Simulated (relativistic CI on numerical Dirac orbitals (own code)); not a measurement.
Electric-dipole transitions in Ds¹⁰⁹⁺

These numbers are calculated, not measured: Dirac equation for one electron, model QED (radiative potential, 1s self-energy scaled to tabulated hydrogen-like ionisation energies) (own radial code, finite nucleus).

CI space: 1s, 2s, 2p, 3s, 3p, 3d, 4s, 4p, 4d, 4f, 5s, 5p, 5d, 5f, 5g, 6s, 6p, 6d. Levels of other configurations are missing.

```csv
λ vac (nm),Lower,Upper,A (s⁻¹),log gf,S velocity/length
0.00768,1s ²S1/2 [1],2p ²P°3/2 [4],7.30e+16,-0.59,1.00
0.00826,1s ²S1/2 [1],2p ²P°1/2 [2],9.72e+16,-0.70,1.00
0.02850,2p ²P°1/2 [2],4d ²D3/2 [12],3.94e+15,-0.72,1.00
0.03543,2p ²P°1/2 [2],3d ²D3/2 [7],1.01e+16,-0.12,1.00
0.03827,2p ²P°3/2 [4],4d ²D5/2 [15],3.02e+15,-0.40,1.00
0.03964,2s ²S1/2 [3],3p ²P°1/2 [5],5.99e+15,-0.55,1.00
0.05101,2p ²P°3/2 [4],3d ²D5/2 [9],9.18e+15,0.33,1.00
0.05261,2p ²P°3/2 [4],3d ²D3/2 [7],1.50e+15,-0.60,1.00
0.06119,2p ²P°3/2 [4],3s ²S1/2 [6],2.29e+15,-0.59,1.00
0.09823,3d ²D3/2 [7],5f ²F°5/2 [21],7.10e+14,-0.21,1.00
0.09828,3p ²P°3/2 [8],5d ²D5/2 [22],5.10e+14,-0.35,1.00
0.10368,3d ²D5/2 [9],5f ²F°7/2 [24],6.67e+14,-0.07,1.00
0.10408,3p ²P°1/2 [5],4d ²D3/2 [12],5.94e+14,-0.41,1.00
0.11161,2s ²S1/2 [3],2p ²P°3/2 [4],7.63e+14,-0.24,1.00
0.11903,3s ²S1/2 [6],4p ²P°1/2 [10],7.59e+14,-0.49,1.00
0.14045,3d ²D3/2 [7],4f ²F°5/2 [14],2.04e+15,0.56,1.00
0.14055,3p ²P°3/2 [8],4d ²D5/2 [15],1.00e+15,0.25,1.00
0.15056,3d ²D5/2 [9],4f ²F°7/2 [16],2.00e+15,0.74,1.00
0.17365,3p ²P°3/2 [8],4s ²S1/2 [11],6.12e+14,-0.26,1.00
0.20082,4p ²P°3/2 [13],6d ²D5/2 [30],1.25e+14,-0.34,1.00
0.26899,4s ²S1/2 [11],5p ²P°1/2 [17],1.68e+14,-0.44,1.00
0.30176,4d ²D3/2 [12],5f ²F°5/2 [21],3.60e+14,0.47,1.00
0.30194,4p ²P°3/2 [13],5d ²D5/2 [22],2.02e+14,0.22,1.00
0.32046,4f ²F°5/2 [14],5g ²G7/2 [23],6.21e+14,0.88,1.00
0.32054,4d ²D5/2 [15],5f ²F°7/2 [24],3.78e+14,0.67,1.00
0.32915,4f ²F°7/2 [16],5g ²G9/2 [25],6.21e+14,1.00,1.00
0.36472,3p ²P°1/2 [5],3d ²D3/2 [7],9.73e+13,-0.11,1.00
0.37413,3s ²S1/2 [6],3p ²P°3/2 [8],1.27e+14,0.03,1.00
0.38041,4p ²P°3/2 [13],5s ²S1/2 [18],1.98e+14,-0.07,1.00
0.38224,4d ²D3/2 [12],5p ²P°1/2 [17],1.11e+14,-0.31,1.00
0.55648,5p ²P°3/2 [20],6d ²D5/2 [30],5.86e+13,0.21,1.00
0.71071,5p ²P°3/2 [20],6s ²S1/2 [27],7.76e+13,0.07,1.00
0.71437,5d ²D3/2 [19],6p ²P°1/2 [26],5.11e+13,-0.11,1.00
0.88372,4p ²P°1/2 [10],4d ²D3/2 [12],2.93e+13,0.14,1.00
0.90599,4s ²S1/2 [11],4p ²P°3/2 [13],3.09e+13,0.18,1.00
1.6952,3p ²P°3/2 [8],3d ²D5/2 [9],1.30e+12,-0.47,1.00
1.7623,5p ²P°1/2 [17],5d ²D3/2 [19],1.01e+13,0.28,1.00
1.8060,5s ²S1/2 [18],5p ²P°3/2 [20],9.98e+12,0.29,1.00
3.0972,6p ²P°1/2 [26],6d ²D3/2 [28],4.11e+12,0.37,1.00
3.1732,6s ²S1/2 [27],6p ²P°3/2 [29],3.93e+12,0.37,1.01
3.9366,4d ²D3/2 [12],4f ²F°5/2 [14],2.65e+11,-0.43,1.00
3.9603,4p ²P°3/2 [13],4d ²D5/2 [15],4.37e+11,-0.21,1.00
7.6773,5d ²D3/2 [19],5f ²F°5/2 [21],1.28e+11,-0.17,1.00
7.7208,5p ²P°3/2 [20],5d ²D5/2 [22],1.62e+11,-0.06,1.00
13.364,6p ²P°3/2 [29],6d ²D5/2 [30],6.90e+10,0.04,1.00
```

Terms are leading LS components. Brackets give the number of a level in order of energy, since labels repeat. The list gives strong lines, with weight on those to low levels. Levels whose partners in the same complex of configurations lie outside the list can be far off, and so can their lines. Rates are taken at the computed energies, electric ones in the length gauge. A velocity-to-length ratio far from 1 marks an uncertain rate.

Cost: a run of the calculation behind this took 1.5 s on one thread (processor not recorded).
